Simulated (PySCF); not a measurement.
Here is a job for PySCF.
```python
from pyscf import gto, scf, dft
from pyscf.prop import polarizability

mol = gto.M(
    atom='''
S     0.63455765    1.49892679   -1.40988253
Si   -0.00898177   -0.00357585   -0.00024911
S    -1.58933818    0.85724826    1.19197630
S    -0.59643112   -1.73371491   -1.14953869
S     1.53988922   -0.62790974    1.36696208
H     0.80044919    2.45775523   -0.51341715
H    -1.53836901   -0.04980765    2.15380986
H    -1.25041960   -1.05837867   -2.08051811
H     2.29524341   -1.21231332    0.45133835
''',
    basis='6-31g',
    verbose=3,
)

mf = dft.RKS(mol)
mf.xc = 'b3lyp'
mf.kernel()
alpha = mf.Polarizability().polarizability()[2, 2]
print('alpha_zz =', alpha)
```

### Question
Estimate the total energy that B3LYP/6-31G, polarisability in PySCF returns for this input.

### Answer
-1884.6012 Eh

### Question
Give the HOMO energy at the level B3LYP/6-31G, polarisability.

### Answer
-7.55 eV

### Question
Give the HOMO-LUMO gap at the level B3LYP/6-31G, polarisability.

### Answer
6.31 eV

### Question
What Mulliken (on the basis functions themselves) charges in atom order does B3LYP/6-31G, polarisability give?

### Answer
S1 -0.14, Si2 0.17, S3 -0.13, S4 -0.13, S5 -0.14, H6 0.09, H7 0.09, H8 0.09, H9 0.09

### Question
Give the number of basis functions at the level B3LYP/6-31G, polarisability.

### Answer
73
